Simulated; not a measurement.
Reactions of CH$_{7}$ClOSi$_{2}$ (`[SiH3]CO[SiH2]Cl`).

Calculated with an electronic-structure code (gas phase, PBE0-D4/def2-TZVP geometries, no zero-point term in ΔE). CBS: MP2 limit from def2 TZ/QZ plus the TZ coupled-cluster correction, frozen cores. This one scheme is used for every species. Functionals use def2-TZVPP. def2 core potentials past Kr. For I outer-core shells are correlated without core-valence functions, which leaves a few kJ/mol of doubt a bond. Each species was taken in one conformer, which may not be the lowest.

```csv
reaction,MP2/CBS(def2) (kJ/mol),PBE-D4 (kJ/mol)
`[SiH3]CO[SiH2]Cl` + `O[Si](Cl)(Cl)Cl` → `[SiH3]O[Si](Cl)(Cl)Cl` + `CO[SiH2]Cl`,-127,-106
`[SiH3]CO[SiH2]Cl` + `BCBN` → `BCB(N)[SiH3]` + `CO[SiH2]Cl`,2,-10
`[SiH3]CO[SiH2]Cl` + `C=CCO` → `C=CCO[SiH3]` + `CO[SiH2]Cl`,-104,-87
`[SiH3]CO[SiH2]Cl` + `OBF` → `FBO[SiH3]` + `CO[SiH2]Cl`,-105,-86
`[SiH3]CO[SiH2]Cl` + `NC(N)S` → `NC(N)([SiH3])S` + `CO[SiH2]Cl`,1,1
`[SiH3]CO[SiH2]Cl` + HI → `[SiH3]I` + `CO[SiH2]Cl`,-112,-98
```

Question: Give the CCSD(T)/CBS values in the same order. (An estimate is asked.)

Answer: The calculation gave: -124, -1, -101, -102, 4, -103 kJ/mol.

Largest T1 diagnostic: 0.013, for `BCB(N)[SiH3]`.

Wall-clock times of runs on species here: PBE0-D4/def2-TZVP vibrational analysis (11 runs), 3.6 s to 3.1 min each. They ran on 2 to 4 threads of various AMD EPYC, Arm Neoverse and Intel Xeon processors (where recorded). Some shared hosts; development build.
